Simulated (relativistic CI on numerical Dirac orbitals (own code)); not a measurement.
## Calculated levels, Cm LXXVII

Method of calculation: Dirac-Coulomb-Breit CI, KLI orbitals optimised for each configuration, QED by a radiative potential, unscaled Slater integrals (own radial code, finite nucleus).

CI space (outside the closed core [Ne]): 3s2 3p6 3d2, 3s2 3p5 3d3, 3s 3p6 3d3, 3s2 3p6 3d 4s, 3s2 3p6 3d 4p, 3s2 3p6 3d 4d, 3s2 3p5 3d2 4s, 3s2 3p6 3d 4f, 3s2 3p5 3d2 4p, 3s2 3p6 4s2, 3s2 3p5 3d2 4d, 3p6 3d4, 3p5 3d5, 3p5 3d4 4s. Double excitations out of closed p, d and f shells are left out; levels of such configurations are missing from the list, as are those of other unlisted configurations, and high levels can miss mixing partners. These lack a partner that the ground configuration has and come out too high: 3s2 3p5 3d2 4p, 3s2 3p5 3d2 4d.

The lowest level is 3s2 3p6 3d2 3F_2, with 70 % of that term; Hund's rules for 3s2 3p6 3d2 give 3F with J = 2, in agreement.

```tsv
No.	Configuration	Term	J	E (Ry)	%	Next component (%)	jj configuration (%)
1	3s2 3p6 3d2	3F	2	0.0000	70	26 1D	3d3/2^2 (100)
2	3s2 3p6 3d2	3P	0	2.6155	64	36 1S	3d3/2^2 (100)
3	3s2 3p6 3d2	3F	3	18.3580	100		3d3/2 3d5/2 (100)
4	3s2 3p6 3d2	3P	2	19.4441	50	26 1D	3d3/2 3d5/2 (100)
5	3s2 3p6 3d2	1G	4	19.7714	76	24 3F	3d3/2 3d5/2 (100)
6	3s2 3p6 3d2	3P	1	20.0489	100		3d3/2 3d5/2 (100)
7	3p5 3d3(2D)	3D°	2	28.5240	28	16 5F°	3p3/2^3 3d3/2^3 (99)
8	3p5 3d3(2D)	3P°	1	29.2667	24	23 3D°	3p3/2^3 3d3/2^3 (98)
9	3p5 3d3(2D)	3P°	0	29.5255	51	41 5D°	3p3/2^3 3d3/2^3 (99)
10	3p5 3d3(2D)	3F°	3	29.5326	26	19 3G°	3p3/2^3 3d3/2^3 (99)
11	3s2 3p6 3d2	3F	4	37.5250	76	24 1G	3d5/2^2 (100)
12	3s2 3p6 3d2	1D	2	38.5036	48	46 3P	3d5/2^2 (100)
13	3s2 3p6 3d2	1S	0	41.0466	64	36 3P	3d5/2^2 (100)
14	3p5 3d3(4F)	5F°	3	45.8610	38	22 3D°	3p3/2^3 3d3/2^2 3d5/2 (99)
15	3p5 3d3(4F)	5G°	4	46.4243	33	23 3F°	3p3/2^3 3d3/2^2 3d5/2 (99)
16	3p5 3d3(4P)	5S°	2	46.6244	22	22 3P°	3p3/2^3 3d3/2^2 3d5/2 (100)
17	3p5 3d3(4F)	5D°	2	47.0475	40	25 3F°	3p3/2^3 3d3/2^2 3d5/2 (99)
18	3p5 3d3(2G)	3H°	6	47.1024	42	27 3I°	3p3/2^3 3d3/2^2 3d5/2 (100)
19	3p5 3d3(4F)	5D°	1	47.1436	39	34 3D°	3p3/2^3 3d3/2^2 3d5/2 (100)
20	3p5 3d3(2F)	3G°	5	47.1984	34	33 3H°	3p3/2^3 3d3/2^2 3d5/2 (99)
21	3p5 3d3(4F)	3G°	3	47.3772	42	18 3F°	3p3/2^3 3d3/2^2 3d5/2 (99)
22	3p5 3d3(4F)	5D°	0	47.3984	41	39 3P°	3p3/2^3 3d3/2^2 3d5/2 (99)
23	3p5 3d3(2G)	3F°	4	47.4147	27	24 3H°	3p3/2^3 3d3/2^2 3d5/2 (100)
24	3p5 3d3(4F)	3G°	4	48.0475	37	23 3F°	3p3/2^3 3d3/2^2 3d5/2 (100)
25	3p5 3d3(4P)	3D°	2	48.2920	34	24 5D°	3p3/2^3 3d3/2^2 3d5/2 (99)
26	3p5 3d3(2P)	3S°	1	48.4086	32	25 3P°	3p3/2^3 3d3/2^2 3d5/2 (99)
27	3p5 3d3(2G)	3G°	3	48.4804	27	25 3F°	3p3/2^3 3d3/2^2 3d5/2 (99)
28	3p5 3d3(2G)	1H°	5	48.8150	33	31 3G°	3p3/2^3 3d3/2^2 3d5/2 (100)
29	3p5 3d3(2D)	3F°	4	50.3095	46	19 5D°	3p3/2^3 3d3/2^2 3d5/2 (99)
30	3p5 3d3(2D)	3P°	2	50.7471	27	23 3D°	3p3/2^3 3d3/2^2 3d5/2 (99)
```

Energies count from the lowest computed level; ° marks odd parity. Percentages are summed over parent terms; the parents shown are those of the largest component, closed shells are left out there. Filled j subshells are mostly left out of the jj labels.

The mean weight of the leading LS term, summed over parents, in these 30 levels is 46 %, and that of the leading jj configuration (from the same eigenvectors) 99 %, so jj coupling describes them better and the LS labels are nominal.

At this charge energies of transitions that change n are usually good to better than 1 %, and those within a shell (Δn = 0) to a few per cent.

LS names give the leading component of a level, which can be under half, so a name can repeat, a term be missing and a line seem to break the LS rules.

Time and hardware: the run behind this took 1 s on one thread of Arm Neoverse V2. The host was shared, so the time is rough.
